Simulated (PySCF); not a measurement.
## Np⁷⁹⁺: ionisation energy

Np⁷⁹⁺ [Ne] 3s2 3p2 (3P) → Np⁸⁰⁺ [Ne] 3s2 3p1 (2P), as a difference of total energies. All numbers are calculated (PySCF 2.14, scalar relativity by spin-free X2C-1e, in an even-tempered Gaussian basis (16 s from 28 bohr⁻², ratio 2.5; 13 p from 37 bohr⁻², ratio 2.5; 4 d from 140 bohr⁻², ratio 2.7; 4 f from 210 bohr⁻², ratio 2.7)). Correlated levels: outer shells: 1s2 frozen; virtual orbitals above 40 to 60 times the deepest correlated orbital energy dropped. The calculations carry no spin-orbit coupling.

```
                method  ionisation energy (eV)
                   UHF                 10981.4
    MP2 (outer shells)                 10982.2
SCS-MP2 (outer shells)                 10982.0
   CCSD (outer shells)                 10982.2
CCSD(T) (outer shells)                 10982.2
```

Spin-orbit coupling is strong in these open shells (close to jj coupling). The scalar numbers leave it out and a first-order estimate fails, so it can dominate the gap to the real levels.

Breit and QED terms and the two-electron picture change are absent.

For comparison: 11730 ± 140 eV (theoretical estimate listed by NIST; NIST Atomic Spectra Database, ionization energies).
